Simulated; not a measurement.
Problem. The oganesson ion Og9+ is in [Rn] 5f14 6d9. Calculated with a radial shooting solver on a logarithmic mesh with Libxc functionals: non-relativistic Kohn-Sham, PBE, spin-polarised, spherical densities, point nucleus. Open shells are filled with parallel spins first. One electron is removed from 6p, 6d, 6s, 5f in turn, with full relaxation. Which removal costs least, and what does each cost?

Solution. 6d 157.32 eV; 6p 214.68 eV; 6s 248.30 eV; 5f 315.50 eV. The 6d electron leaves first.

Time and hardware: 5 timed runs behind this needed 0.34 s of wall time each, on one thread (processor not recorded).
